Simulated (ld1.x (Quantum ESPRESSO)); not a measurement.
## Logarithmic derivatives: thorium, TM semilocal

```
Element                 : thorium
Generator               : ld1.x (Quantum ESPRESSO) 7.5
Type                    : norm-conserving Troullier–Martins (semilocal form)
Functional              : PBEsol
Relativity              : scalar-relativistic
Frozen core             : [Xe] 4f14 5d10 6s2
Valence charge          : 10
Reference configuration : 5f0 6p6 6d2 7s2 7p0
Partial waves           : 7s (bound): rc 2.90 bohr; 6p (bound): rc 2.10 bohr; 6d (bound): rc 3.90 bohr; 5f (bound, empty): rc 2.05 bohr
Local potential         : the f channel
Core correction         : Bessel-smoothed model core inside 1.15 bohr
```

The phase is arctan(r·u′/u) with u = r·R(r), unwrapped; energies in Ry, scanned from -4 to 5 Ry. A pole is an energy at which the radial function vanishes at the test radius. The pseudo phase is shifted by a multiple of π to meet the all-electron one at the reference energy, and phase errors are pseudo minus all-electron; the curves can meet again beyond the range given. Levels narrower than the energy grid can be missing from the lists of poles. Where the grid stepped over a known ghost or core level, its pole and its step of π were put in at the level’s energy.

For each channel, where are the poles, and over which energies does the pseudopotential scatter like the atom?

```
channel  radius (bohr)  reference energy (Ry)  poles, all-electron      poles, pseudo  unbroken range about the reference energy with phases within 0.05 rad  phase error 1 Ry above the reference energy (rad)
      s           4.24                  -0.33    -3.38, 0.35, 3.93   0.29, 1.50, 4.63                                                            -3.4 to 0.5                                             -0.086
      p           4.24                  -1.72          -1.70, 1.22  -1.70, 1.17, 4.73                                                              below 0.0                                             -0.001
      d           4.24                  -0.23           0.01, 2.68         0.01, 2.54                                                              below 0.9                                             -0.019
      f           4.24                  -0.28    -0.26, 1.79, 4.95        -0.26, 1.84                                                              below 2.7                                             +0.044
```

Phases in the d channel:

```json
{"E (Ry)": "-4.00", "all-electron": "1.450", "pseudo": "1.450"}
{"E (Ry)": "-3.52", "all-electron": "1.442", "pseudo": "1.442"}
{"E (Ry)": "-3.04", "all-electron": "1.431", "pseudo": "1.431"}
{"E (Ry)": "-2.56", "all-electron": "1.418", "pseudo": "1.418"}
{"E (Ry)": "-2.08", "all-electron": "1.399", "pseudo": "1.399"}
{"E (Ry)": "-1.60", "all-electron": "1.371", "pseudo": "1.371"}
{"E (Ry)": "-1.12", "all-electron": "1.319", "pseudo": "1.319"}
{"E (Ry)": "-0.64", "all-electron": "1.160", "pseudo": "1.160"}
{"E (Ry)": "-0.16", "all-electron": "-1.305", "pseudo": "-1.305"}
{"E (Ry)": "0.32", "all-electron": "-1.744", "pseudo": "-1.747"}
{"E (Ry)": "0.80", "all-electron": "-2.054", "pseudo": "-2.077"}
{"E (Ry)": "1.28", "all-electron": "-3.818", "pseudo": "-3.940"}
{"E (Ry)": "1.76", "all-electron": "-4.507", "pseudo": "-4.534"}
{"E (Ry)": "2.24", "all-electron": "-4.647", "pseudo": "-4.665"}
{"E (Ry)": "2.72", "all-electron": "-4.718", "pseudo": "-4.738"}
{"E (Ry)": "3.20", "all-electron": "-4.775", "pseudo": "-4.807"}
{"E (Ry)": "3.68", "all-electron": "-4.848", "pseudo": "-4.928"}
{"E (Ry)": "4.16", "all-electron": "-5.017", "pseudo": "-5.623"}
{"E (Ry)": "4.64", "all-electron": "-6.408", "pseudo": "-7.529"}
```

The run behind this took 3.1 s of wall time on one thread (processor not recorded).
